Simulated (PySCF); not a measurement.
Excitations are Tamm–Dancoff values on a coarser integration grid. The basis has no diffuse functions, so Rydberg states are missing or too high.

Z-matrix (Å, degrees):
```
C
H 1 1.0919
N 1 1.4336 2 116.99
H 3 1.0129 1 110.16 2 -68.19
C 3 1.4560 4 110.43 1 -126.30
H 5 1.0908 3 109.58 4 -53.78
H 5 1.0915 6 107.99 3 118.91
H 5 1.1013 6 108.37 7 116.30
C 1 1.4984 2 116.48 3 -146.91
H 9 1.0812 1 116.61 2 146.49
H 9 1.0814 10 115.17 1 145.22
C 1 1.5021 2 115.80 3 145.05
H 12 1.0812 1 116.47 2 -145.44
H 12 1.0814 13 115.26 1 -145.48
```
Charge 0, spin multiplicity 1.

Task: What S1 excitation (TDA), S1 oscillator strength, dipole moment, total energy and HOMO does PySCF with PBE-D3(BJ)/def2-TZVP // B3LYP-D3(BJ)/def2-TZVP give?

Result: 
```
Property                       Value
----------------------  ------------
S1 excitation (TDA)          5.74 eV
S1 oscillator strength         0.019
dipole moment                 0.89 D
total energy            -212.3506 Ha
HOMO                        -5.05 eV
```
